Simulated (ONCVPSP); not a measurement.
Logarithmic derivatives: carbon (C), ONCV

- Element: carbon (C)
- Generator: ONCVPSP 4.0.1
- Type: optimised norm-conserving Vanderbilt (ONCV)
- Functional: PBEsol
- Relativity: scalar-relativistic
- Frozen core: [He]
- Valence charge: 4
- Reference configuration: 2s2 2p1 (charge +1)
- Partial waves: 2s: rc 1.30 bohr, ncon 5, nbas 9, qcut 3.9 1/bohr, 2 projectors, debl 1 Ha; 2p: rc 3.00 bohr, ncon 4, nbas 8, qcut 4.2 1/bohr, 2 projectors, debl 3.9 Ha
- Local potential: polynomial inside 1.25 bohr (lpopt 5, dvloc0 0 Ha)
- Core correction: Teter function, fcfact 2.5, rcfact 1.35

The phase is arctan(r·R′/R) of the radial function R(r), unwrapped; energies in Ha, scanned from -2 to 5 Ha. A pole is an energy at which the radial function vanishes at the test radius. The pseudo phase is shifted by a multiple of π to meet the all-electron one at the reference energy, and phase errors are pseudo minus all-electron; the curves can meet again beyond the range given. Levels narrower than the energy grid can be missing from the lists of poles.

```
channel  radius (bohr)  reference energy (Ha)  poles, all-electron      poles, pseudo  unbroken range about the reference energy with phases within 0.05 rad  phase error 1 Ha above the reference energy (rad)
      s           1.32                  -0.94                 1.78               1.78                                                        the whole range                                             +0.000
      p           3.05                  -0.62    -0.56, 1.14, 3.90  -0.56, 1.50, 4.03                                                           -0.7 to -0.6                                             -0.117
```

Phases in the s channel:

```tsv
E (Ha)	all-electron	pseudo
-1.98	0.084	0.084
-1.80	-0.114	-0.114
-1.62	-0.317	-0.317
-1.44	-0.509	-0.509
-1.26	-0.680	-0.680
-1.08	-0.825	-0.825
-0.90	-0.945	-0.945
-0.72	-1.044	-1.044
-0.54	-1.126	-1.126
-0.36	-1.194	-1.194
-0.18	-1.251	-1.251
0.00	-1.300	-1.300
0.18	-1.342	-1.342
0.36	-1.379	-1.379
0.54	-1.412	-1.412
0.72	-1.441	-1.441
0.90	-1.467	-1.467
1.08	-1.491	-1.491
1.26	-1.514	-1.514
1.44	-1.534	-1.534
1.62	-1.554	-1.554
1.80	-1.573	-1.573
1.98	-1.591	-1.591
2.16	-1.608	-1.609
2.34	-1.625	-1.626
2.52	-1.643	-1.643
2.70	-1.660	-1.660
2.88	-1.677	-1.678
3.06	-1.695	-1.696
3.24	-1.713	-1.714
3.42	-1.733	-1.734
3.60	-1.753	-1.755
3.78	-1.775	-1.777
3.96	-1.799	-1.802
4.14	-1.825	-1.829
4.32	-1.854	-1.859
4.50	-1.886	-1.893
4.68	-1.923	-1.933
4.86	-1.966	-1.979
```

Cost: the ONCVPSP run behind this needed 3.8 s (wall time) on one thread (processor not recorded).
